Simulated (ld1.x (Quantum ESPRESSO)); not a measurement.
## Plane-wave convergence, TM potential for polonium (Po)

```
Element                 : Po
Generator               : ld1.x (Quantum ESPRESSO) 7.5
Type                    : norm-conserving Troullier–Martins (Kleinman–Bylander form)
Functional              : revPBE
Relativity              : scalar-relativistic
Frozen core             : [Xe] 4f14 5d10
Valence charge          : 6
Reference configuration : 6s2 6p4
Partial waves           : 6s (bound): rc 1.90 bohr; 6p (bound): rc 2.15 bohr
Local potential         : all-electron potential smoothed inside 1.60 bohr (lloc = -1)
Core correction         : none
```

The pseudo-atom Hamiltonian at the reference potential is diagonalised in spherical Bessel functions j_l(qr) that vanish at 20 bohr, with q² up to the cutoff. All-electron valence levels (Ry): 6s -1.2382, 6p -0.4092.

Task: How do the lowest levels (Ry) of each channel move with the cutoff, and are there ghosts?

Result:

```
cutoff (Ry)     s #1     s #2     p #1     p #2     d #1    f #1  Σ f·Δε (mRy)
          8  -1.2620  -0.6898  -0.4005   0.0182  -0.2926  0.1081          82.3
         12  -2.9228  -1.2220  -0.4066   0.0180  -0.6472  0.1081          42.9
         15  -4.1181  -1.2221  -0.4087   0.0180  -0.8253  0.1081          34.3
         21  -6.3839  -1.2287  -0.4094   0.0179  -1.1815  0.1081          19.8
         30  -7.4322  -1.2361  -0.6930  -0.4091  -1.3729  0.1081           4.7
         40  -7.7757  -1.2378  -1.0246  -0.4092  -1.4530  0.1081           1.0
         45  -7.8028  -1.2378  -1.0903  -0.4092  -1.4620  0.1081           0.9
         55  -7.8219  -1.2381  -1.1222  -0.4092  -1.4706  0.1081           0.4
        400  -7.8254  -1.2382  -1.1353  -0.4092  -1.4725  0.1081           0.0
```

Result: ghost states, extra bound levels that the all-electron valence spectrum of the same l lacks: s at -106.5 eV, d at -20.0 eV, p at -15.4 eV (a true bound ghost makes a file unfit for plane-wave use); 10 mRy is reached at 30 Ry and 1 mRy at 45 Ry.

2 of 7 tests not solved or not reliable.

Time and hardware: the calculation behind this needed 1.9 s on one thread (processor not recorded).
